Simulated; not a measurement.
Program: an electronic-structure code. Geometries: PBE0-D4/def2-TZVP. ΔE: electronic, gas phase. CBS: MP2 limit from def2 TZ/QZ plus the TZ coupled-cluster correction, frozen cores. This one scheme is used for every species. DFT in def2-TZVPP. B3LYP here is the variant with VWN-RPA as its local correlation; programs differ in this. Each species was taken in one conformer, which may not be the lowest.

`BO` + `NCOCO` → `OBOCO` + CH₃NH₂  (formal exchange of groups at a B–H bond)

```json
{"level": "PBE-D4", "ΔE (kcal/mol)": "-45.0"}
{"level": "r2SCAN-D4", "ΔE (kcal/mol)": "-46.7"}
{"level": "B3LYP-D4", "ΔE (kcal/mol)": "-46.1"}
{"level": "ωB97M-V", "ΔE (kcal/mol)": "-46.0"}
{"level": "B3LYP", "ΔE (kcal/mol)": "-46.6"}
{"level": "HF/def2-TZVPP", "ΔE (kcal/mol)": "-47.0"}
{"level": "CCSD(T)/def2-TZVPP", "ΔE (kcal/mol)": "-45.9"}
{"level": "SCS-MP2/def2-QZVPP", "ΔE (kcal/mol)": "-46.6"}
```

Task: What does CCSD(T)/CBS give? (Estimate.)

Result: The calculation gave: -46.3 kcal/mol. The listed levels differ from it by 1.3, -0.4, 0.2, 0.3, -0.3, -0.7, 0.4, -0.3 kcal/mol.

Largest T1 diagnostic among the species: 0.014.

From PBE to PBE0 (25 % exact exchange), in def2-TZVPP and without D4, ΔE moves by −0.7 kcal/mol.

CCSD(T)/CBS has its own doubt, a few kJ/mol and more with outer-core shells, so smaller differences from it don't rank the levels.

Wall times of runs on species here (5 to 12 atoms): PBE-D4/def2-TZVPP single point (4 runs), 0.75 to 2.3 s each on 2 to 4 threads; CCSD(T)/def2-QZVPP single point, 37 s on 2 threads. They ran on Arm Neoverse V2 or Intel Xeon 6975P-C (where recorded). Some hosts were shared with other jobs. The program was a development build.
